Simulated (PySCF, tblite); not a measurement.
C₃H₁₁Ge₃N.
Structure used (GFN2-xTB), in Å, numbered top down from 1:
```
atom  x, y, z in Å
C1     3.399   -1.466    0.189
C2     2.085   -0.871    0.074
C3     0.985   -0.381   -0.013
Ge4   -0.750    0.428   -0.204
N5    -0.825    1.446   -1.728
Ge6   -2.370   -1.316   -0.532
Ge7   -1.067    1.977    1.604
H8     3.886   -1.119    1.100
H9     4.011   -1.186   -0.668
H10    3.315   -2.552    0.224
H11   -0.218    2.254   -1.760
H12   -0.733    0.952   -2.605
H13   -2.084   -2.158   -1.745
H14   -2.459   -2.303    0.596
H15   -3.777   -0.831   -0.727
H16   -2.375    2.714    1.574
H17   -1.010    1.359    2.971
H18   -0.021    3.058    1.638
```

Jobs on this species (18 atoms, 132 electrons) with PySCF (density fitting) and tblite. Hardware of each: an Arm Neoverse V2 with one thread, on a shared host. Times come from a shared host and carry two figures at best.

| level and settings | work | basis functions | SCF cycles | wall time |
| --- | --- | --- | --- | --- |
| GFN2-xTB | L-BFGS relaxation | – | – | – |
| PBE0/pcSseg-1 | shieldings, charges and field gradients, density and orbital grids written | 246 | ? | ? |
| GFN2-xTB | Hessian by finite differences | – | – | – |

Question: Fill in the missing figures.

Answer: 
- PBE0/pcSseg-1; shieldings, charges and field gradients, density and orbital grids written: 82 s, 12 SCF cycles
